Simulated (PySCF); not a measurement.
System: C5H10N, net charge 0, doublet state. It need not be the lowest isomer of its formula. 
Structure (B3LYP-D3(BJ)/def2-TZVP (unnamed code) minimum search):
```xyz
16

C     -1.5866     0.3758     0.1232
C     -1.2011    -1.0802    -0.2538
C      0.3261    -1.0737    -0.4482
C      0.8119     0.1047     0.4260
C     -0.2682     1.1707     0.1329
N      2.1524     0.5258     0.1706
H     -2.0513     0.4024     1.1096
H     -2.3046     0.8072    -0.5746
H     -1.4771    -1.7660     0.5482
H     -1.7137    -1.4242    -1.1523
H      0.5820    -0.8605    -1.4906
H      0.8026    -2.0152    -0.1775
H      0.7373    -0.1878     1.4796
H     -0.2563     1.9837     0.8578
H     -0.0703     1.6027    -0.8529
H      2.1918     0.7931    -0.8214
```
Charge 0, spin multiplicity 2.

Dispersion corrections to the total energy (kcal/mol) from the dftd3 and dftd4 libraries through PySCF: D3(BJ) without and D4 with the three-body term, each with the damping fitted for the functional named.

| functional | D3(BJ) | D4 |
|---|---|---|
| r2SCAN | -2.41 | ___ |
| B3LYP | -14.27 | ___ |
| BHLYP | -10.75 | -8.54 |
| PW6B95 | ___ | -6.74 |
| PBE | -8.59 | -7.91 |
| TPSS | -10.60 | -10.70 |
| revPBE | -22.12 | -27.42 |

Some entries are withheld; supply them.


- r2SCAN, D4: -2.05
- B3LYP, D4: -12.55
- PW6B95, D3(BJ): -3.86
